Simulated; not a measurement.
Input:

Input:
```yaml
crystal:
  periodic: [false, false, false]
  atoms:
    - {symbol: Pd, position_ang: [-0.00000000, -0.00000000, -0.03278078]}
    - {symbol: H, position_ang: [0.00000000, 0.00000000, 1.50791597]}
basis:
  gaussian:
    orbitals: def2-TZVP
hamiltonian:
  xc: {name: wB97X-V}
magnetization: {spin_polarized: true, initial_magnetization: 1}
relax: {f_tol: 0.003, max_steps: 100}
```

Q: Which total energy does the run end on?

A: -128.42212 Eh (wB97X-V/def2-TZVP). The basis has 46 functions.

The spin state was set by rule; other spins were not relaxed.
